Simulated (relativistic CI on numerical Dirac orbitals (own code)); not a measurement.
Calculated at this level of theory: Dirac-Coulomb-Breit CI, KLI orbitals optimised for each configuration, model QED (radiative potential, 1s self-energy scaled to tabulated hydrogen-like ionisation energies), unscaled Slater integrals (own radial code, finite nucleus).

CI space (outside the closed core [Ne]): 3s2 3p6 3d5, 3s2 3p5 3d6, 3s2 3p4 3d7, 3s 3p6 3d6, 3p6 3d7, 3s 3p5 3d7, 3s2 3p6 3d4 4s, 3s2 3p6 3d4 4p, 3s2 3p4 3d6 4s, 3s2 3p6 3d4 4d, 3s2 3p4 3d6 4p, 3s2 3p5 3d5 4s, 3s2 3p6 3d4 4f, 3s 3p5 3d6 4s, 3s2 3p5 3d5 4p, 3s 3p5 3d6 4p, 3s2 3p6 3d3 4s2, 3s 3p6 3d5 4s, 3s2 3p6 3d3 4s 4p, 3p6 3d6 4p. Levels of other configurations are missing.

At this charge energies of transitions that change n are usually good to better than 1 %, and those within a shell (Δn = 0) to a few per cent.

Outline of the computed level scheme of Th LXVIII. Lowest level of each configuration: 3s2 3p6 3d5 2D_5/2 at 0.000 eV; 3s2 3p5 3d6 4G°_11/2 at 576.514 eV.

Some strong electric-dipole decays among the lowest 45 levels: 3s2 3p5 3d6 2D°_5/2 → 3s2 3p6 3d5 2D_5/2 (4.1e+12 s⁻¹); 3s2 3p5 3d6 2P°_3/2 → 3s2 3p6 3d5 2D_5/2 (3.6e+12 s⁻¹); 3s2 3p5 3d6 4D°_7/2 → 3s2 3p6 3d5 2D_5/2 (1.2e+12 s⁻¹); 3s2 3p5 3d6 4D°_7/2 → 3s2 3p6 3d5 2D_5/2 (3.2e+11 s⁻¹); 3s2 3p5 3d6 2P°_3/2 → 3s2 3p6 3d5 2D_5/2 (3.4e+10 s⁻¹); 3s2 3p5 3d6 2P°_1/2 → 3s2 3p6 3d5 4D_3/2 (2.9e+10 s⁻¹); 3s2 3p5 3d6 4G°_11/2 → 3s2 3p6 3d5 2H_11/2 (2.3e+10 s⁻¹); 3s2 3p5 3d6 2D°_5/2 → 3s2 3p6 3d5 4G_7/2 (2.2e+10 s⁻¹).

LS names give the leading component of a level, which can be under half, so a name can repeat, a term be missing and a line seem to break the LS rules.

The run behind this took 14 s (wall time) on one thread (processor not recorded).
